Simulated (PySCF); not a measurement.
Gas-phase reaction: 2 Sb + 3 C₄H₈ (1-butene) ⇌ 2 Sb(CH₃)₃ + 2 C₃H₃ (propargyl)

Method: PySCF energies (xtb for GFN2) plus ideal-gas RRHO corrections (1 bar). S°(298 K) at PBE0/def2-TZVP differs from the NASA 1993 table for C₄H₈ (1-butene) (-15 J/mol/K); whether the harmonic model or the table's entry is off was not settled. † marks an energy on the PBE0/def2-TZVP geometry and frequencies; other levels use their own. CCSD(T) freezes the core. Open shells (unrestricted): Sb (multiplicity 4), C₃H₃ (propargyl) (multiplicity 2); the rest are closed-shell singlets. GFN2 has no spin-polarisation term. Sb: scalar-relativistic def2 core potential, no spin-orbit coupling. CCSD(T) isn't extrapolated to the basis-set limit. The harmonic model lacks anharmonicity and excited electronic states, which grow with temperature; levels with a mode under 35 cm⁻¹ are left out. Internal rotation in C₄H₈ (1-butene) is treated as a harmonic vibration of one conformer, which makes the entropy rough. Soft modes under 120 cm⁻¹ make the harmonic entropy rough for Sb(CH₃)₃. Warning, large T1 diagnostic: C₃H₃ (propargyl) (CCSD(T)/def2-SVP†). Warning, spin contamination: C₃H₃ (propargyl) (CCSD(T)/def2-SVP†, HF/def2-TZVP†).

```tsv
level	ΔE electronic, kJ	ΔH°(298 K), kJ	ΔS°(298 K), J/K	ΔG°(1600 K), kJ
BLYP/def2-TZVP†	185	127	-16	88
CCSD(T)/def2-SVP†	471	413	-16	374
GFN2-xTB	381	325	-7	272
HF/def2-TZVP†	469	411	-16	372
M06-2X/def2-TZVP†	401	344	-16	304
PBE/def2-SVP	293	239	-9	190
PBE0/def2-SVP†	359	301	-16	262
r2SCAN/def2-TZVP†	228	170	-16	131
LDA/def2-TZVP†	199	141	-16	102
ωB97M-V/def2-TZVP†	277	219	-16	180
ωB97X-V/def2-TZVP†	238	181	-16	141
```
ΔH° is lowest at BLYP/def2-TZVP† and highest at CCSD(T)/def2-SVP†. No reference value is set beside these.
